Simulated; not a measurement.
Cm LXXI, configuration [Ar] 3d8. Method: Dirac Kohn-Sham, BLYP, spin-unpolarised, spherical densities, finite nucleus; open shells fill j = l - 1/2 first; Fermi nuclear charge, rms radius 5.8153 fm; computed with a radial shooting solver on a logarithmic mesh with Libxc functionals.

Spin-orbit splittings of the eigenvalues, e(l+1/2) - e(l-1/2), with zeta = 2 splitting/(2l+1) and mean radii in bohr:

\begin{tabular}{lrrrrr}
shell & occ. & splitting (eV) & zeta (eV) & <r> j=l-1/2 & <r> j=l+1/2 \\ \hline
2p & 6 & 4777 & 3185 & 0.04238 & 0.05306 \\
3p & 6 & 1190 & 793.2 & 0.1253 & 0.1427 \\
3d & 8 & 242.9 & 97.15 & 0.1221 & 0.1272 \\
\end{tabular}

Run time: the calculation behind this needed 0.09 s of wall time on one thread (processor not recorded).
